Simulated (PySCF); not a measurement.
Input for PySCF:
```python
from pyscf import gto, scf, dft

mol = gto.M(
    atom='''
Se   -0.324995    0.236943    0.176446
Cl   -1.553145   -1.696381   -0.039860
Cl    0.722355    2.017624   -0.836033
Cl    2.022513   -1.104751    0.626967
''',
    basis='3-21g',
    charge=0,
    spin=1,
    verbose=4,
)

mf = dft.UKS(mol)
mf.xc = 'lda,vwn'
mf.kernel()
mf.analyze()
```

**Question.** What does this run give for the dipole moment, HOMO energy, number of basis functions?

**Answer.** 
```yaml
dipole_moment: 2.37 D
HOMO energy: -7.00 eV
number_of_basis_functions: 61
```

The geometry isn't relaxed: the bond from Se to the last Cl is stretched by a factor of 1.3. These values belong to the state on which the SCF converged, which isn't shown to be the lowest.
